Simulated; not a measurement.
Species: the krypton ion Kr4+. Configuration: [Ar] 3d10 4s2 4p2 (the NIST ground configuration).

Method: Dirac Kohn-Sham, LDA (Slater exchange, Perdew-Wang correlation), spin-unpolarised, spherical densities, finite nucleus; open shells fill j = l - 1/2 first; Fermi nuclear charge, rms radius 4.1884 fm; computed with a radial shooting solver on a logarithmic mesh with Libxc functionals.

Energy parts (hartree):
| part | energy |
|---|---|
| total | -2782.40971 |
| kinetic | 2856.64339 |
| electron-nucleus | -6661.00932 |
| Hartree | 1113.33600 |
| exchange-correlation | -91.37978 |

Orbitals (lengths in bohr, moments of r in powers of bohr; r(max) is where P^2 peaks):
orbital	occ.	eigenvalue (hartree)	<r^2>	r(max)	small-component weight
1s1/2	2	-521.4109	0.002324	0.02711	1.70e-02
2s1/2	2	-70.48642	0.03975	0.1546	3.38e-03
2p1/2	2	-63.96282	0.03043	0.1211	3.38e-03
2p3/2	4	-61.98767	0.03186	0.1245	3.30e-03
3s1/2	2	-11.73533	0.3239	0.4675	8.30e-04
3p1/2	2	-9.42879	0.3328	0.4572	7.81e-04
3p3/2	4	-9.13659	0.3458	0.4660	7.58e-04
3d3/2	4	-5.09643	0.3718	0.4078	6.41e-04
3d5/2	6	-5.04805	0.3769	0.4105	6.35e-04
4s1/2	2	-2.68443	2.302	1.280	1.65e-04
4p1/2	2	-2.10508	2.834	1.398	1.37e-04
4p3/2	0	-2.06809	2.919	1.422	1.34e-04

The highest occupied level is 4p1/2 at -57.282 eV. The electron density at the nucleus is 4.92e+04 e/bohr^3. Summed over all electrons, <r^2> = 16.99 bohr^2, which gives a Langevin (diamagnetic) susceptibility term of -13.5 x 10^-6 cm^3/mol. For comparison, the ionisation energy in NIST's Atomic Spectra Database is 64.7 eV (semi-empirical). In exact Kohn-Sham theory the highest level is minus the ionisation energy, but local and semilocal functionals leave it too shallow, through self-interaction and a potential that decays too fast; potentials with the right tail come closer. The density falls to 0.001 e/bohr^3 at r = 3.04 bohr.

Beside tabulated values, note that spin-unpolarised runs miss the spin-polarisation part of the exchange energy of open shells.

Time and hardware: the run behind this needed 0.1 s on one thread (processor not recorded).
